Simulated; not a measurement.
The numbers below are computed, except where a source is named.
Species: Rn2+. Configuration: [Hg] 6p4. Level of theory: scalar-relativistic Kohn-Sham, r2SCAN, spin-unpolarised, spherical densities, finite nucleus; meta-GGA in the generalised Kohn-Sham scheme; Fermi nuclear charge, rms radius 5.6915 fm (a radial shooting solver on a logarithmic mesh with Libxc functionals).

Normalised radial functions P(r) = r R(r), r in bohr:

r              5s       5p       5d
0.003021   0.2155   0.0223   0.0003
0.004729   0.2491   0.0449   0.0010
0.007401   0.2463   0.0876   0.0033
0.01158    0.1662   0.1607   0.0103
0.01813   -0.0249   0.2634   0.0308
0.02838   -0.2814   0.3496   0.0840
0.04442   -0.3771   0.2863   0.1961
0.06952   -0.0161  -0.0668   0.3522
0.1088     0.5207  -0.4746   0.3828
0.1703     0.1536  -0.1799   0.0080
0.2666    -0.7660   0.6494  -0.5415
0.4172    -0.0009   0.2285  -0.2931
0.6531     1.3304  -1.0884   0.7258
1.022      0.9032  -1.0576   1.0872
1.6        0.1619  -0.2960   0.5609
2.504      0.0067  -0.0238   0.1192
3.919      0.0000  -0.0004   0.0082
6.134      0.0000  0.0000   0.0001

5s: eigenvalue -225.09 eV, 4 radial nodes at r = 0.0173, 0.0704, 0.182, 0.417 bohr, <r> = 0.771 bohr, 90 % of the charge inside 1.09 bohr. 5p: eigenvalue -150.68 eV, 3 radial nodes at r = 0.0652, 0.187, 0.450 bohr, <r> = 0.871 bohr, 90 % of the charge inside 1.25 bohr. 5d: eigenvalue -67.238 eV, 2 radial nodes at r = 0.171, 0.480 bohr, <r> = 1.07 bohr, 90 % of the charge inside 1.58 bohr.

Timing: the run behind this needed 0.19 s of wall time on one thread (processor not recorded).
